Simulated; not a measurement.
`[SiH3][O][GeH2][SH]` + `CCB(O)S` → `CCB(S)O[SiH3]` + `[OH][GeH2][SH]`  (ligand exchange at the Si–O bond)

Computed with an electronic-structure code on PBE0-D4/def2-TZVP structures; ΔE is electronic, products minus reactants. CCSD(T)/CBS is the MP2 limit (def2-TZVPP, def2-QZVPP) plus CCSD(T) − MP2 in def2-TZVPP, frozen cores. For Ge outer-core shells are correlated without core-valence functions, which leaves a few kJ/mol of doubt a bond. Scalar relativity is left out up to krypton. One conformer a species, not always the lowest.

```json
{"level": "HF/def2-TZVPP", "ΔE (kJ/mol)": "15.9"}
{"level": "MP2/def2-TZVPP", "ΔE (kJ/mol)": "15.5"}
```

(1) What does CCSD(T)/CBS give? (Best estimate.)

Largest T1 diagnostic among the species: 0.012.

Results:

(1) The program gave: +14.6 kJ/mol. The listed levels differ from it by 1.3, 0.9 kJ/mol.

CCSD(T)/CBS has its own doubt, a few kJ/mol and more with outer-core shells, so smaller differences from it don't rank the levels.

Wall-clock times of runs on species here: PBE0-D4/def2-TZVP vibrational analysis (2 runs), 89 s to 3 min each. They ran on 2 to 4 threads of Arm Neoverse V1. Shared hosts; development build.
